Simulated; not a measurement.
Reactions of CH7B2FSi, SMILES `B[SiH](C)BF`.

Isolated molecules relaxed with PBE0-D4/def2-TZVP; ΔE leaves out vibrations. CCSD(T)/CBS adds triple-zeta CCSD(T) − MP2 to the extrapolated MP2 energy (def2 sets, frozen cores). This one scheme is used for every species. Functionals use def2-TZVPP. B3LYP here is the variant with VWN-RPA as its local correlation; programs differ in this. Elements past krypton have def2 core potentials. For Ge, In, Sb outer-core shells are correlated without core-valence functions, which leaves a few kJ/mol of doubt a bond. Scalar relativity is left out up to krypton. One conformer a species, not always the lowest.

```csv
reaction,CCSD/CBS(def2) (eV),ωB97M-V (eV),B3LYP-D4 (eV),ωB97X-V (eV)
`B[SiH](C)BF` + `CC(C)[SiH3]` → `B[SiH](C)C` + `CC([SiH3])BF`,-0.88,-0.93,-0.84,-0.86
`B[SiH](C)BF` + `CF` → `B[SiH](C)CF` + `BF`,-0.05,-0.08,-0.02,-0.05
`B[SiH](C)BF` + `[SiH3][Sb]([Cl])[Cl]` → `B[SiH](C)B[SiH3]` + `[F][Sb]([Cl])[Cl]`,1.13,1.14,1.11,1.08
`B[SiH](C)BF` + `N[SiH2]OCO` → `B[SiH](C)CO` + `N[SiH2]OBF`,-2.14,-2.14,-2.09,-2.05
`B[SiH](C)BF` → `BB(C)[SiH2]F`,-0.26,-0.27,-0.29,-0.25
`B[SiH](C)BF` + `[OH][InH2]` → `FB[O][InH2]` + `B[SiH2]C`,-2.08,-2.10,-2.02,-2.05
`B[SiH](C)BF` + `[AlH2][SH]` → `F[BH][AlH2]` + `B[SiH](C)S`,0.83,0.85,0.86,0.83
`B[SiH](C)BF` + `[SiH3]BOCS` → `B[SiH](C)B[SiH3]` + `FBOCS`,-0.25,-0.23,-0.22,-0.20
`B[SiH](C)BF` + `CC(=O)O` → `CC(=O)OBF` + `B[SiH2]C`,-1.46,-1.45,-1.42,-1.41
`B[SiH](C)BF` + `[F][GeH2][SH]` → `F[BH][GeH2][F]` + `B[SiH](C)S`,-0.14,-0.12,-0.09,-0.11
```

(1) Give the CCSD(T)/CBS values in the same order. (Best estimate.)

Largest T1 diagnostic: 0.017, for `[OH][InH2]`.

## Answers

(1) Computed: -0.87, -0.03, 1.11, -2.12, -0.24, -2.06, 0.85, -0.24, -1.43, -0.12 eV.

Wall times of runs on species here (4 to 15 atoms): PBE0-D4/def2-TZVPP single point (26 runs), 0.3 to 8.5 s each on 2 to 4 threads; CCSD(T)/def2-TZVPP single point (26 runs), 0.8 s to 13 min each on 2 to 4 threads, plus one NVIDIA H100 GPU for one of the runs. They ran on various AMD EPYC, Arm Neoverse and Intel Xeon processors (where recorded). Some hosts and some GPUs were shared with other jobs. The program was a development build.
